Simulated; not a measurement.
Computed with an electronic-structure code on PBE0-D4/def2-TZVP structures; ΔE is electronic, products minus reactants. CBS: MP2 limit from def2 TZ/QZ plus the TZ coupled-cluster correction, frozen cores. This one scheme is used for every species. DFT in def2-TZVPP. B3LYP here is the variant with VWN-RPA as its local correlation; programs differ in this. One conformer a species, not always the lowest.

Reaction (formal exchange of groups at a B–B bond): `BB(C)[SiH2]F` + CH₄ → `CB(C)[SiH2]F` + BH₃

```
             level  ΔE (kJ/mol)  difference from CCSD(T)/CBS
           ωB97M-V          8.6                          1.8
            B2PLYP         10.0                          3.2
               PBE         27.4                         20.6
            r2SCAN         22.0                         15.2
             B3LYP         15.9                          9.1
    MP2/def2-TZVPP          1.6                         -5.2
SCS-MP2/def2-TZVPP         -0.5                         -7.3
CCSD(T)/def2-TZVPP          6.2                         -0.6
SCS-MP2/def2-QZVPP         -0.1                         -6.9
    CCSD/CBS(def2)          5.1                         -1.7
       CCSD(T)/CBS          6.8                            0
```

Largest T1 diagnostic among the species: 0.013.

From PBE to PBE0 (25 % exact exchange), in def2-TZVPP and without D4, ΔE moves by −8.7 kJ/mol. In def2-TZVPP, CCSD(T) changes the Hartree–Fock value by +11.1 kJ/mol (the triples alone add +1.7 kJ/mol) and MP2 changes it by +6.5 kJ/mol.

CCSD(T)/CBS has its own doubt, a few kJ/mol and more with outer-core shells, so smaller differences from it don't rank the levels.

Wall times of runs on species here (4 to 13 atoms): B97M-V/def2-TZVPP single point (3 runs), 1 to 6 s each; PBE0-D4/def2-TZVP vibrational analysis (3 runs), 1.7 s to 2.1 min each; PBE0-D4/def2-TZVP relaxation (4 runs), 0.85 to 37 s each; CCSD(T)/def2-TZVPP single point (4 runs), 0.55 s to 2.3 min each. They ran on 2 to 4 threads of Arm Neoverse V1 or Intel Xeon Platinum 8488C (where recorded). Some hosts were shared with other jobs. The program was a development build.
